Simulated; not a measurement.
Exchange energies: the exact (Fock) value of the Kohn-Sham orbitals and density-functional approximations, as 100 (|E| - |E exact|)/|E exact|, negative where the magnitude is too small. Species: Bh [Rn] 5f14 6d5 7s2; Am2+ [Rn] 5f7; S4+ [Ne] 3s2. Calculated with a radial shooting solver on a logarithmic mesh with Libxc functionals: non-relativistic Kohn-Sham, exchange-only LDA, spin-polarised, spherical densities, point nucleus. Every spin shell is full or empty, so the densities are truly spherical. Functionals are evaluated on that one density, not self-consistently.

\begin{tabular}{lrrr}
functional & Bh & Am2+ & S4+ \\ \hline
exact (hartree) & -552.857 & -454.374 & -23.4374 \\
LDA & -3.32 & -3.51 & -8.17 \\
PBE & -0.33 & -0.33 & -0.49 \\
RPBE & -0.24 & -0.23 & +0.12 \\
PW91 & +0.03 & +0.04 & -0.07 \\
AM05 & -3.18 & -3.34 & -7.10 \\
B86b & -0.02 & -0.01 & +0.16 \\
TPSS & -0.49 & -0.47 & +0.27 \\
MS2 & -0.68 & -0.67 & +0.15 \\
TASK & -1.62 & -1.69 & -3.09 \\
MVS & +0.02 & +0.04 & -0.31 \\
\end{tabular}

Timing: 3 timed runs behind this took 0.07 to 0.25 s of wall time each, on one thread (processor not recorded).
